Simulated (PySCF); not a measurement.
**Assigning NMR signals**

Cartesian coordinates in Å; atom numbers follow the order of the lines, from 1:
```xyz
17

N     3.255   -1.774   -0.468
C     2.194   -1.347   -0.543
C     0.886   -0.782   -0.607
C    -0.062   -1.542    0.331
O    -1.378   -1.094    0.232
Si   -1.950    0.385    0.584
C    -0.815    1.693   -0.222
Si    0.980    1.093   -0.163
H     0.515   -0.892   -1.632
H    -0.072   -2.608    0.071
H     0.294   -1.449    1.366
H    -1.959    0.618    2.032
H    -3.269    0.277   -0.018
H    -1.112    1.839   -1.260
H    -0.913    2.662    0.260
H     1.556    1.194    1.182
H     1.843    1.740   -1.155
```

PySCF calculation with structure optimised with GFN2-xTB and GIAO PBE0/pcSseg-1 shieldings; gas phase, relativity neglected, a single conformation.

Chemical shifts δ = σref − σ; TMS for ¹³C (σref 186.93), ¹H (σref 31.72), all at this level.

**Question.** Assign these signals to the numbered atoms. ¹³C{¹H} NMR (computed): δ 122.6, 67.0, 13.8, -7.0.

**Answer.** 
122.6 → C2, nitrile carbon: C≡N carbons fall here, among the sp2 signals but without a proton
67.0 → C4, sp3 CH2 bonded to O: the inductive effect lowers its shielding
13.8 → C3, sp3 CH bonded to Si, α to a nitrile
-7.0 → C7, sp3 CH2 bonded to 2 Si: an electropositive neighbour leaves it electron-rich and shielded

**Question.** Assign these signals to the numbered atoms. ¹H NMR (400 MHz, computed): δ 5.15 (m, 1H), 5.00 (m, 1H), 4.74 (m, 1H), 4.66 (m, 1H), 4.51 (m, 1H), 3.95 (m, 1H), 1.97 (m, 1H), 0.30 (m, 1H), -0.34 (m, 1H).

**Answer.** 
5.15 → H12, hydrogen on a silicon bonded to C, O, in a 6-membered ring
5.00 → H13, hydrogen on a silicon bonded to C, O, in a 6-membered ring
4.74 → H17, hydrogen on a silicon bonded to 2 C, in a 6-membered ring
4.66 → H10, hydrogen on an sp3 CH2 bonded to O: its carbon carries O, which withdraws density
4.51 → H16, hydrogen on a silicon bonded to 2 C, in a 6-membered ring
3.95 → H11, hydrogen on an sp3 CH2 bonded to O: its carbon carries O, hence the downfield position
1.97 → H9, hydrogen on an sp3 CH bonded to Si, α to a nitrile
0.30 → H14, hydrogen on an sp3 CH2 bonded to 2 Si: an electropositive neighbour shields it, as in TMS itself
-0.34 → H15, hydrogen on an sp3 CH2 bonded to 2 Si

H17 and H10 lie closer than the usual error of such a calculation, so a measured spectrum could show them in the other order.

Shifts are as computed. Against solution values, carbons near 30 ppm lie about +3 ppm off and those near 130 ppm about +5 ppm. Of 1211 compounds with measured shifts, 218 miss one by over three times the rms of a fit or turn the order of signals round; such compounds aren't used in these exercises. Multiplicities follow the n + 1 count of equivalent neighbours, as no J values were calculated; m marks all less simple cases, F and P coupling included.

The PBE0/pcSseg-1 NMR shielding run behind this (17 atoms in its input) took 93 s on one thread of Intel Xeon at 2.5 GHz, with a peak memory of 0.86 GiB. The host was shared with other jobs.
